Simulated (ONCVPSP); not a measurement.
# Logarithmic derivatives: Lr (Z = 103), ONCV

* Element: lawrencium (Lr)
* Generator: ONCVPSP 4.0.1
* Type: optimised norm-conserving Vanderbilt (ONCV)
* Functional: LDA (Perdew-Zunger)
* Relativity: fully relativistic
* Frozen core: [Xe] 4f14 5d10 6s2
* Valence charge: 23
* Reference configuration: 5f14 6p6 7s2 7p1
* Partial waves: 7s: rc 2.70 bohr, ncon 4, nbas 7, qcut 2.1 1/bohr, 2 projectors, debl 0.6 Ha; 6p+7p: rc 2.50 bohr, ncon 4, nbas 7, qcut 6.6 1/bohr, 3 projectors, debl 3 Ha; d scattering state at 0.16 Ha: rc 2.80 bohr, ncon 3, nbas 8, qcut 3.4 1/bohr, 2 projectors, debl 2.7 Ha; 5f: rc 1.05 bohr, ncon 4, nbas 8, qcut 16.1 1/bohr, 2 projectors, debl 2.4 Ha
* Local potential: polynomial inside 0.75 bohr (lpopt 5, dvloc0 2 Ha)
* Core correction: Teter function, fcfact 2.75, rcfact 1.65

Open shells are filled in proportion to 2j + 1.

In the d channel the program set the typed energies aside and used 0.050, 2.750 Ha (j = l + 1/2; the other j can differ).

The phase is arctan(r·R′/R) of the radial function R(r), unwrapped; energies in Ha, scanned from -3 to 5 Ha. A pole is an energy at which the radial function vanishes at the test radius. The pseudo phase is shifted by a multiple of π to meet the all-electron one at the reference energy, and phase errors are pseudo minus all-electron; the curves can meet again beyond the range given. Levels narrower than the energy grid can be missing from the lists of poles.

```
channel  radius (bohr)  reference energy (Ha)  poles, all-electron  poles, pseudo  unbroken range about the reference energy with phases within 0.05 rad  phase error 1 Ha above the reference energy (rad)
      s           2.74                  -0.25          -2.68, 1.05     1.03, 1.69                                                            -2.6 to 1.4                                             -0.001
   p3/2           2.54                  -0.06          -0.84, 3.18    -0.84, 3.18                                                        the whole range                                             +0.000
   p1/2           2.54                  -0.11          -1.66, 2.27    -1.66, 2.27                                                        the whole range                                             +0.000
   d5/2           2.84                   0.05           0.38, 3.52     0.38, 3.54                                                              below 1.4                                             +0.011
   d3/2           2.84                   0.05           0.28, 3.35     0.28, 3.36                                                              below 1.1                                             +0.035
   f7/2           1.07                  -0.47                 2.77           2.77                                                        the whole range                                             +0.000
   f5/2           1.07                  -0.57                 2.50           2.50                                                        the whole range                                             +0.000
```

Note: ghosts flagged at negative energy: s at -838.3 eV, s at -267.0 eV, p3/2 at -327.2 eV, d5/2 at -229.1 eV, p1/2 at -214.7 eV and 1 more; GHOST(+) flagged for s at 43.3 eV. A true bound ghost makes a file unfit for plane-wave use.

Phases in the s channel:

```tsv
E (Ha)	all-electron	pseudo
-2.98	1.351	-1.768
-2.76	1.240	-1.780
-2.54	-1.758	-1.793
-2.32	-1.794	-1.810
-2.10	-1.820	-1.830
-1.88	-1.849	-1.856
-1.66	-1.884	-1.890
-1.44	-1.933	-1.937
-1.22	-2.004	-2.008
-1.00	-2.120	-2.123
-0.78	-2.338	-2.340
-0.56	-2.809	-2.811
-0.34	-3.595	-3.595
-0.12	-4.135	-4.135
0.10	-4.385	-4.385
0.32	-4.516	-4.516
0.54	-4.597	-4.597
0.76	-4.654	-4.655
0.98	-4.699	-4.702
1.20	-4.738	-4.751
1.42	-4.774	-4.858
1.64	-4.813	-7.822
1.86	-4.857	-7.912
2.08	-4.915	-7.957
2.30	-5.000	-8.001
2.52	-5.152	-8.054
2.74	-5.502	-8.128
2.96	-6.383	-8.250
3.18	-7.159	-8.501
3.40	-7.452	-9.134
3.62	-7.584	-10.057
3.84	-7.658	-10.491
4.06	-7.706	-10.672
4.28	-7.740	-10.767
4.50	-7.766	-10.825
4.72	-7.787	-10.866
4.94	-7.805	-10.896
```

The ONCVPSP run behind this took 8 s (wall time) on one thread (processor not recorded).
